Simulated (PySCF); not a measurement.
# Predicted spectroscopic data

[PySCF 2.14: GIAO PBE0/pcSseg-1 shieldings; GFN2-xTB geometry; equivalent nuclei averaged; in vacuum; non-relativistic; single conformer]

Referencing at the same level of theory: $^{1}$H, $^{13}$C against TMS. Where no couplings were computed, multiplicities follow the n + 1 count of equivalent neighbours, and m marks all less simple cases (inequivalent or close neighbours, rings, F or P nearby). Shifts are as computed. Against solution values, carbons near 30 ppm lie about +3 ppm off and those near 130 ppm about +5 ppm. Of 1211 compounds with measured shifts, 218 miss one by over three times the rms of a fit or turn the order of signals round; such compounds aren't used in these exercises.

Compound 1 (C$_{6}$H$_{10}$). $^{1}$H NMR (600 MHz, computed): δ 5.25 (s, 2H), 2.96 (m, 2H), 2.30 (m, 1H), 2.29 (m, 2H), 1.13 (d, 3H). $^{13}$C{$^{1}$H} NMR (computed): δ 154.2 (C), 115.3 (CH2), 39.1 (CH2), 25.1 (CH), 24.7 (CH3). Structure: `InChI=1S/C6H10/c1-5-3-6(2)4-5/h6H,1,3-4H2,2H3`.

Compound 2 (C$_{7}$H$_{7}$N$_{3}$). $^{1}$H NMR (600 MHz, computed): δ 7.62 (m, 1H), 6.98 (m, 1H), 6.16 (m, 1H), 6.08 (m, 1H), 5.78 (m, 1H), 4.95 (d, 2H). $^{13}$C{$^{1}$H} NMR (computed): δ 141.8 (CH), 140.6 (CH), 130.7 (CH2), 123.4 (CH), 119.1 (C), 117.0 (C), 58.3 (CH2). Structure: SMILES C=CCn1nccc1C#N.

Run times: of two timed runs behind this (PBE0/pcSseg-1 NMR shielding; inputs of 16 to 17 atoms), the shorter took 15 s of wall time and the longer 36 s, on one thread (processor not recorded).
